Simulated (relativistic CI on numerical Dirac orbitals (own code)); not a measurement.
## Line list: Electric-dipole lines, Ra¹⁵⁺

These numbers are calculated, not measured: Dirac-Coulomb-Breit CI, separate exchange-only KLI orbitals for each configuration, model QED, unscaled Slater integrals (own radial code, finite nucleus).

Configuration list (outside the closed core [Kr] 4d10 4f14): 5s2 5p6 5d5, 5s2 5p6 5d4 5f, 5s2 5p5 5d6, 5s2 5p6 5d4 6s, 5s2 5p6 5d4 6p, 5s2 5p6 5d4 5g, 5s 5p6 5d6, 5s2 5p5 5d5 5f, 5s2 5p6 5d3 5f 6s, 5s2 5p6 5d3 6s 6p, 5s2 5p6 5d4 6d, 5s2 5p5 5d5 5g, 5s 5p6 5d5 5f, 5s2 5p6 5d4 7s, 5s2 5p6 5d3 6s2, 5s2 5p6 5d2 5f 6s2, 5s2 5p6 5d2 6s2 6p, 5s2 5p6 5d2 5g 6s2, 5s2 5p6 5d3 6p2, 5s2 5p6 5d2 5f 6p2, 5s2 5p6 5d2 6s 6p2, 5s2 5p6 5d2 6p3, 5s2 5p6 5d2 5g 6p2, 5p6 5d7, 5p5 5d8. Double excitations out of closed p, d and f shells are left out; levels of such configurations are missing from the list, as are those of other unlisted configurations, and high levels can miss mixing partners. These lack a partner that the ground configuration has and come out too high: 5s2 5p5 5d5 5f, 5s2 5p5 5d5 5g.

```csv
λ vac (Å),Lower,Upper,A (s⁻¹),gf,Branching (%)
107.98,5s2 5p6 5d5 6S_5/2 [1],5s2 5p6 5d4 5f 4D°_7/2 [335],5.31e+10,7.42e-01,17.0
108.19,5s2 5p6 5d5 6S_5/2 [1],5s2 5p6 5d4 5f 4D°_7/2 [330],3.40e+10,4.77e-01,29.5
110.75,5s2 5p6 5d5 6S_5/2 [2],5s2 5p6 5d4 5f 2P°_3/2 [360],8.13e+10,5.98e-01,20.7
111.58,5s2 5p6 5d5 6S_5/2 [2],5s2 5p6 5d4 6p 6P°_3/2 [348],6.65e+10,4.97e-01,66.1
111.74,5s2 5p6 5d5 4G_7/2 [3],5s2 5p6 5d4 6p 4F°_5/2 [394],9.77e+10,1.10e+00,64.0
111.87,5s2 5p6 5d5 6S_5/2 [1],5s2 5p6 5d4 6p 4P°_3/2 [262],8.50e+10,6.38e-01,73.0
112.26,5s2 5p6 5d5 6S_5/2 [2],5s2 5p6 5d4 5f 4D°_7/2 [335],9.55e+10,1.44e+00,30.6
112.48,5s2 5p6 5d5 6S_5/2 [2],5s2 5p6 5d4 5f 4D°_7/2 [330],4.69e+10,7.11e-01,40.8
113.65,5s2 5p6 5d5 4D_3/2 [4],5s2 5p6 5d4 5f 2P°_3/2 [360],1.70e+11,1.31e+00,43.2
113.97,5s2 5p6 5d5 4G_7/2 [3],5s2 5p6 5d4 5f 4F°_9/2 [351],2.52e+10,4.92e-01,12.8
114.11,5s2 5p6 5d5 4G_11/2 [5],5s2 5p6 5d4 5f 2G°_9/2 [354],5.46e+10,1.07e+00,44.3
114.38,5s2 5p6 5d5 4G_11/2 [5],5s2 5p6 5d4 5f 4F°_9/2 [351],1.09e+11,2.13e+00,55.0
114.85,5s2 5p6 5d5 4G_7/2 [3],5s2 5p6 5d4 5f 4D°_7/2 [335],8.32e+10,1.32e+00,26.6
114.91,5s2 5p6 5d5 4G_9/2 [6],5s2 5p6 5d4 5f 2G°_9/2 [354],3.46e+10,6.85e-01,28.1
115.19,5s2 5p6 5d5 4G_9/2 [6],5s2 5p6 5d4 5f 4F°_9/2 [351],5.29e+10,1.05e+00,26.8
116.08,5s2 5p6 5d5 4G_9/2 [6],5s2 5p6 5d4 5f 4D°_7/2 [335],4.62e+10,7.47e-01,14.8
117.45,5s2 5p6 5d5 6S_5/2 [2],5s2 5p6 5d4 6p 2F°_5/2 [243],4.75e+10,5.89e-01,66.8
117.92,5s2 5p6 5d5 6S_5/2 [1],5s2 5p6 5d4 6p 4P°_5/2 [175],4.91e+10,6.14e-01,84.8
118.43,5s2 5p6 5d5 6S_5/2 [2],5s2 5p6 5d4 6p 6P°_7/2 [230],2.67e+10,4.49e-01,66.1
346.58,5s2 5p6 5d4 6s 4F_9/2 [42],5s2 5p6 5d4 6p 4G°_11/2 [399],1.08e+10,2.34e+00,28.0
```

Terms are leading LS components. Brackets give the number of a level in order of energy, since labels repeat. The list gives strong lines, with weight on those to low levels, without lines whose two gauges differ by over a factor of 2.5, among the lowest 400 of 11439 levels, so that lines to higher ones, which can be the strongest, are missing. Levels whose partners in the same complex of configurations lie outside the list can be far off, and so can their lines. Rates are taken at the computed energies, electric ones in the length gauge.

At this charge energies of transitions that change n are usually good to better than 1 %, and those within a shell (Δn = 0) to a few per cent. Terms inside the open d or f shell come out 10 to 20 % too wide with unscaled integrals. Levels and lines within the n = 5 or 6 shells can be off by up to 10 % or somewhat more, and those that change n by about 2 %, since core polarisation is missing.

LS names give the leading component of a level, which can be under half, so a name can repeat, a term be missing and a line seem to break the LS rules.

The run behind this took 20 s of wall time on one thread of Arm Neoverse V1. The host was shared with other jobs, which can slow a run.
